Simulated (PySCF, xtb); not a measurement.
B(F)(Me)2(OH2) (C2H8BFO), SMILES CB(C)F.O (of its parts, which are bonded in the computed structure), neutral, multiplicity 1.

Harmonic wavenumbers (cm⁻¹) from GFN2-xTB (xtb) at its own minimum, in rising order: 97, 119, 130, 225, 234, 269, 305, 366, 386, 636, 695, 710, 814, 848, 865, 928, 1128, 1135, 1393, 1401, 1442, 1500, 1507, 1508, 1514, 3015, 3022, 3042, 3046, 3050, 3055, 3533, 3541.

### Question
What does PBE-D3(BJ)/def2-SVP (PySCF 2.14.0) give at its own minimum? (An estimate is asked for; the answer gives what the named calculation found.)

### Answer
17, 164, 190, 228, 230, 247, 310, 377, 384, 637, 642, 704, 755, 793, 835, 914, 1127, 1175, 1282, 1297, 1385, 1391, 1401, 1406, 1575, 2956, 2960, 3036, 3038, 3058, 3062, 3637, 3730. Paired by order, the mean absolute difference is 48 cm⁻¹ and the zero-point energies are 65.0 and 64.2 kcal/mol.
